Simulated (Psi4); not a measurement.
FNa, charge -1, doublet, at a fixed, unrelaxed geometry whose bond is clearly shorter than the equilibrium bond of NaF (a state made from the parent by changing its charge; the spin is typed, not shown lowest) (a gas-phase anion, which may not be bound at this level).

Psi4 was given this input:
```
memory 2 GB

molecule {
-1 2
  Na   -0.46820000   -0.38610000   -0.63250000
  F     0.46820000    0.38610000    0.63250000
}

set basis 6-31g*
set reference uks

energy('pbe0')
print_variables()
```

Question: What does this run give for the number of basis functions, <S^2>, nuclear repulsion energy, total energy?

Answer: 
The number of basis functions is 34 and the <S^2> comes out as 0.750. The nuclear repulsion energy is 29.8834 Eh. The total energy is -261.9517 Eh.

A gas-phase anion may not be bound at this level; its values then depend on the basis.

These values belong to the state on which the SCF converged, which isn't shown to be the lowest.
